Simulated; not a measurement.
Values are calculated unless marked as measured or tabulated.
Species: Tm. Configuration: [Xe] 4f13 6s2. Code: a radial shooting solver on a logarithmic mesh with Libxc functionals. Model: scalar-relativistic Kohn-Sham, LDA (Slater exchange, Perdew-Wang correlation), spin-polarised, spherical densities, finite nucleus; open shells are filled with parallel spins first (spin-orbit coupling, left out, can overturn this in heavy ions); Fermi nuclear charge, rms radius 5.2256 fm.

Unscreened Slater integrals over Kohn-Sham orbitals (eV). They are taken over the spin-up orbitals.

F0(4f,4f): 32.258
F2(4f,4f): 14.856
F4(4f,4f): 9.2362
F6(4f,4f): 6.6221
F0(4f,6s): 8.2599
G3(4f,6s): 0.26743
F0(4f,5p): 20.018
F2(4f,5p): 6.7094
G2(4f,5p): 3.6359
G4(4f,5p): 2.7442
F0(6s,6s): 6.2862
F0(6s,5p): 7.9490
G1(6s,5p): 0.55860
F0(5p,5p): 16.673
F2(5p,5p): 8.8952

Derived for the open shells (J is the average intra-shell exchange parameter used in DFT+U). 4f: F4/F2 = 0.622, F6/F2 = 0.446, J = (286 F2 + 195 F4 + 250 F6)/6435 = 1.197 eV.

Timing: the run behind this took 0.48 s of wall time on one thread (processor not recorded).
